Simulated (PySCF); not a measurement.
The same groups moved round the core (styrene fluoro+silyl). Gas-phase values, no solvent. One relaxed conformer stands for each flexible species; it need not be the lowest. Strings in code marks are SMILES.

The brightest of the four lowest singlets (TDA) from two functionals at the same geometries (PBE0-D3(BJ)/def2-SVP), both in PySCF: PBE-D3(BJ)/def2-TZVP and ωB97X-D3(BJ)/def2-TZVP. The brightest of four can be a different state in each functional and isomer, and a brighter one may lie above the four. Excitations are Tamm–Dancoff values on a coarser integration grid. The basis has no diffuse functions, so Rydberg states are missing or too high.

```json
[
 {"species": "`C=C(F)c1cccc([SiH3])c1` (F–C–C–C torsion 179°)", "ωB97X-D3(BJ)/def2-TZVP (eV)": "6.63"},
 {"species": "`[SiH3]C(c1ccc(cc1)F)=C` (Si–C–C–C torsion 33°)", "ωB97X-D3(BJ)/def2-TZVP (eV)": "5.55"},
 {"species": "`C=C([SiH3])c1ccccc1F` (Si–C–C–C torsion 145°)", "ωB97X-D3(BJ)/def2-TZVP (eV)": "5.62"},
 {"species": "`C=Cc1c(F)cccc1[SiH3]` (C–C–C–C torsion 145°)", "ωB97X-D3(BJ)/def2-TZVP (eV)": "6.81"},
 {"species": "`C=Cc1cc(F)ccc1[SiH3]` (C–C–C–C torsion 20°)", "ωB97X-D3(BJ)/def2-TZVP (eV)": "6.88"},
 {"species": "`C=Cc1ccc([SiH3])cc1F` (C–C–C–C torsion 0°)", "ωB97X-D3(BJ)/def2-TZVP (eV)": "5.37"}
]
```

Problem. What does PBE-D3(BJ)/def2-TZVP give for each?

Solution. 
- `C=C(F)c1cccc([SiH3])c1` (F–C–C–C torsion 179°): 5.22
- `[SiH3]C(c1ccc(cc1)F)=C` (Si–C–C–C torsion 33°): 4.65
- `C=C([SiH3])c1ccccc1F` (Si–C–C–C torsion 145°): 4.87
- `C=Cc1c(F)cccc1[SiH3]` (C–C–C–C torsion 145°): 4.88
- `C=Cc1cc(F)ccc1[SiH3]` (C–C–C–C torsion 20°): 4.89
- `C=Cc1ccc([SiH3])cc1F` (C–C–C–C torsion 0°): 4.76
Over these rows, drawn at random from the members with no instability flagged (it was tested for open shells, ions and some series alone), PBE minus ωB97X-D3(BJ): mean -1.26 eV, from -1.98 eV to -0.61 eV. The states weren't matched, so these differences can include a change of state and aren't the shift of one excitation.
